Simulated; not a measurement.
Reactions of B$_{2}$FH$_{5}$OSi, SMILES `B[SiH](F)BO`.

Isolated molecules relaxed with PBE0-D4/def2-TZVP; ΔE leaves out vibrations. CCSD(T)/CBS is the MP2 limit (def2-TZVPP, def2-QZVPP) plus CCSD(T) − MP2 in def2-TZVPP, frozen cores. This one scheme is used for every species. One conformer a species, not always the lowest.

Question: Order these by ΔE at CCSD(T)/CBS, lowest first. (Best estimate.)
A. `B[SiH](F)BO` + CH₃NH₂ → `CNBO` + `B[SiH2]F`
B. `B[SiH](F)BO` + H₂ → `B[SiH2]BO` + H–F
C. `B[SiH](F)BO` + H–F → `B[SiH](F)F` + `BO`
D. `B[SiH](F)BO` + H₂ → `B[SiH](B)F` + H₂O
E. `B[SiH](F)BO` + HCl → `B[SiH](F)Cl` + `BO`
F. `B[SiH](F)BO` + CH₄ → `CBO` + `B[SiH2]F`
G. `B[SiH](F)BO` → `BBO` + `F[SiH]`
H. `B[SiH](F)BO` + HCl → `B[SiH](F)BCl` + H₂O

Answer: C (-40.7 kcal/mol), A (-35.9 kcal/mol), E (-31.7 kcal/mol), F (-7.2 kcal/mol), H (+8.1 kcal/mol), B (+22.6 kcal/mol), D (+27.0 kcal/mol), G (+42.0 kcal/mol).

Largest T1 diagnostic: 0.016, for `B[SiH2]BO`.

Wall-clock times of runs on species here: PBE0-D4/def2-TZVP vibrational analysis (18 runs), 0.15 s to 7 min each. They ran on 2 to 4 threads of various AMD EPYC, Arm Neoverse and Intel Xeon processors (where recorded). Some shared hosts; development build.
